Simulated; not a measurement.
Consider the substitution at a C–O bond: `C[O][In]([OH])[OH]` + `OC1(F)C=C1` → `COC1(F)C=C1` + `[OH][In]([OH])[OH]`.

Isolated molecules relaxed with PBE0-D4/def2-TZVP; ΔE leaves out vibrations. CCSD(T)/CBS adds triple-zeta CCSD(T) − MP2 to the extrapolated MP2 energy (def2 sets, frozen cores). Elements past krypton have def2 core potentials. For In outer-core shells are correlated without core-valence functions, which leaves a few kJ/mol of doubt a bond. One conformer a species, not always the lowest.

`C[O][In]([OH])[OH]`:

Z-matrix (Å, degrees):
```
C
O 1 1.408
H 1 1.097 2 112.7
H 1 1.097 2 112.7 3 122.3
H 1 1.095 2 108.0 3 -118.9
In 2 1.971 1 122.2 3 -61.1
O 6 1.973 2 120.3 1 0.0
O 6 1.973 2 119.5 1 -180.0
H 7 0.961 6 111.9 2 180.0
H 8 0.961 6 112.0 2 0.0
```

`OC1(F)C=C1`:

Z-matrix (Å, degrees):
```
C
F 1 1.384
C 1 1.443 2 119.8
O 1 1.373 2 108.5 3 -146.5
C 1 1.453 2 118.4 3 62.2
H 3 1.078 1 148.0 2 -75.8
H 4 0.963 1 108.2 2 -48.1
H 5 1.079 1 149.3 2 73.0
```

`COC1(F)C=C1`:

```xyz
11

C    -0.743   -0.545   -1.467
O     0.477   -0.098   -0.907
C     0.330    0.537    0.292
F    -0.346    1.730    0.096
C     1.333    0.462    1.331
C     0.192   -0.123    1.584
H    -1.401    0.294   -1.708
H    -1.261   -1.227   -0.782
H    -0.490   -1.081   -2.381
H     2.324    0.729    1.661
H    -0.415   -0.678    2.281
```

`[OH][In]([OH])[OH]`:

Z-matrix (Å, degrees):
```
In
O 1 1.973
O 1 1.973 2 120.0
O 1 1.972 2 120.0 3 -180.0
H 2 0.961 1 112.1 3 0.0
H 3 0.961 1 112.1 2 -180.0
H 4 0.961 1 112.2 2 0.0
```

```
         level  ΔE (kJ/mol)
 HF/def2-TZVPP        -18.5
  HF/CBS(def2)        -18.2
 MP2/CBS(def2)        -22.9
CCSD/CBS(def2)        -20.6
```

Question: What does CCSD(T)/CBS give? (Estimate.)

Answer: The calculation gave: -21.1 kJ/mol. The listed levels differ from it by 2.6, 2.9, -1.8, 0.5 kJ/mol.

Largest T1 diagnostic among the species: 0.017.

In def2-TZVPP, CCSD(T) changes the Hartree–Fock value by −3.2 kJ/mol (the triples alone add −0.5 kJ/mol) and MP2 changes it by −5.0 kJ/mol.

CCSD(T)/CBS has its own doubt, a few kJ/mol and more with outer-core shells, so smaller differences from it don't rank the levels.

Wall-clock times of runs on species here (7 to 11 atoms): PBE0-D4/def2-TZVPP single point (4 runs), 2.3 to 4 s each on 2 to 4 threads; PBE0-D4/def2-TZVP relaxation (4 runs), 23 to 42 s each on 2 to 4 threads, plus one NVIDIA H100 GPU for one of the runs; CCSD(T)/def2-TZVPP single point (4 runs), 5.5 s to 3.7 min each on 2 to 4 threads, plus one NVIDIA H100 GPU for 2 of the runs; PBE0-D4/def2-TZVP vibrational analysis (2 runs), 89 s to 4.6 min each on 2 threads. They ran on AMD EPYC 7R13 or Arm Neoverse V2 (where recorded). Some hosts and some GPUs were shared, so the times are rough. The program was a development build.
